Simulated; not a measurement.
Q: Isoelectronic series with 41 electrons, all held in the configuration [Kr] 4d5, which need not be the ground one along the series. Method: scalar-relativistic Kohn-Sham, PBEsol, spin-polarised, spherical densities, point nucleus; open shells are filled with parallel spins first (spin-orbit coupling, left out, can overturn this in heavy ions); computed with a radial shooting solver on a logarithmic mesh with Libxc functionals. Total energies (hartree) and mean radii <r> (bohr) (* marks an orbital that is empty in some or all of the ions):

ion    E (hartree)  4d down*   4d up  4p down   4p up
Eu22+  -10637.1906    0.5679  0.5667   0.5523  0.5517
Lu30+  -14099.7377    0.4611  0.4604   0.4566  0.4561
Au38+  -18142.5410    0.3887  0.3882   0.3885  0.3881
Fr46+  -22819.1231    0.3359  0.3356   0.3373  0.3370
Am54+  -28203.5819    0.2956  0.2954   0.2973  0.2971
Lr62+  -34403.6856    0.2638  0.2636   0.2650  0.2649

Estimate the row of Rg70+.

A: E (hartree) -41588.8409; 4d down* 0.2379; 4d up 0.2378; 4p down 0.2384; 4p up 0.2383.

Timing: 7 timed runs behind this needed 0.18 to 2.8 s of wall time each (median 0.19 s), on one thread of Arm Neoverse V2. The hosts were shared with other jobs.
